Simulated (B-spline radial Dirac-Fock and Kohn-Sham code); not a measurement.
**Electron momentum distribution of Hs: Compton profiles**

System: the Hs atom in the configuration [Rn] 5f14 6d6 7s1 7p1 (not the ground configuration).

These are calculated numbers from a B-spline atomic structure program; the model is the impulse approximation on Dirac-Fock orbitals of the configuration average with a finite nucleus. pz is in atomic units of momentum; subshell profiles are per electron, for a selection of subshells; open shells are spread over both j values by their weights.

```
  pz  J total  J 2s1/2   J 4s1/2   J 4p1/2   J 7p3/2
   0    12.77   0.0206    0.0873    0.0544      1.35
 0.1    12.67   0.0206    0.0872    0.0544      1.33
0.14    12.57   0.0206    0.0872    0.0544      1.29
0.19    12.37   0.0206    0.0871    0.0544      1.19
0.25    12.06   0.0206    0.0870    0.0544     0.999
0.34    11.52   0.0206    0.0868    0.0544     0.666
0.47    10.80   0.0206    0.0864    0.0544     0.289
0.64    10.11   0.0205    0.0858    0.0544    0.0756
0.87    9.354   0.0205    0.0845    0.0544    0.0162
 1.2    8.229   0.0205    0.0821    0.0543    0.0124
 1.6    6.958   0.0205    0.0783    0.0542   0.00878
 2.2    5.717   0.0204    0.0712    0.0539   0.00265
   3    4.808   0.0202    0.0599    0.0527  0.000738
 4.1    3.718   0.0199    0.0437    0.0495  0.000628
 5.6    2.526   0.0194    0.0254    0.0416  0.000208
 7.6    1.766   0.0185    0.0127    0.0277  7.74e-05
  10    1.300   0.0172   0.00968    0.0134  5.91e-05
  14   0.7833   0.0145   0.00832   0.00452  1.19e-05
  19   0.4488   0.0109   0.00322   0.00395  8.62e-06
  26   0.2341  0.00656  0.000984   0.00208  3.02e-06
  36   0.1097  0.00265  0.000812  0.000393    < 1e-6
```

J(0) = 12.77. The 6d5/2 subshell gives the largest part, 10 %.

Mean momentum ⟨p⟩ by subshell (a.u.): 1s1/2 159, 2s1/2 56.1, 2p1/2 71.7, 2p3/2 50.1, 3s1/2 26.6, 3p1/2 31.5, 3p3/2 25.1, 3d3/2 30.1, 3d5/2 28.6, 4s1/2 14.3, 4p1/2 16.2, 4p3/2 13.6, 4d3/2 15.4, 4d5/2 14.7, 4f5/2 16.5, 4f7/2 16.2, 5s1/2 7.61, 5p1/2 8.25, 5p3/2 7.00, 5d3/2 7.33, 5d5/2 7.01, 5f5/2 6.49, 5f7/2 6.32, 6s1/2 3.42, 6p1/2 3.52, 6p3/2 2.75, 6d3/2 2.19, 6d5/2 2.00, 7s1/2 0.998, 7p1/2 0.769, 7p3/2 0.545.
